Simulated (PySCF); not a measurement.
**Electronic structure of Fm⁹⁴⁺ (fermium, charge +94) at the PBE0 level**

Configuration: [He] 2s2 2p2, high-spin 3P determinant. Computed with PySCF 2.14 in an even-tempered Gaussian basis (17 s from 89 bohr⁻², ratio 2.2; 10 p from 120 bohr⁻², ratio 2.2; 5 d from 420 bohr⁻², ratio 2.4; 5 f from 630 bohr⁻², ratio 2.4; 4 g from 950 bohr⁻², ratio 2.4), with the non-relativistic Hamiltonian (point nucleus).

| Quantity | Value |
| --- | --- |
| Total energy | -14676.37 hartree |
| One-electron energy | -14996.90 hartree |
| Hartree (Coulomb) energy | 430.27 hartree |
| Exchange-correlation energy | -109.75 hartree |
| Kinetic energy | 14676.22029 hartree |
| ⟨S²⟩ | 2.0000 |
| ⟨L²⟩ | 2.000 |
| Sum of ⟨r⟩ | 0.2555 bohr |
| Sum of ⟨r²⟩ | 0.01573 bohr² |
| Traceless quadrupole moment −½Σ⟨3z² − r²⟩ along its main axis | 0.00127 e·bohr² |
| Density at the nucleus (Gaussians lack the cusp) | 699000 bohr⁻³ |
| Spin density at the nucleus | -26.4 bohr⁻³ |

| shell | electrons | mean orbital energy (hartree) | rms radius, mean of both spins (bohr) |
| --- | --- | --- | --- |
| 1s α | 1 | -4835.13771 | 0.0174 |
| 1s β | 1 | -4832.99578 | 0.0174 |
| 2s α | 1 | -1163.64479 | 0.0662 |
| 2s β | 1 | -1159.96903 | 0.0662 |
| 2p α | 2 | -1152.61883 | 0.0563 |

A non-relativistic calculation at this Z misses sizeable relativistic shifts. Spin-orbit coupling is strong in this species (close to jj coupling), so the high-spin LS determinant is a model state, not a physical level.
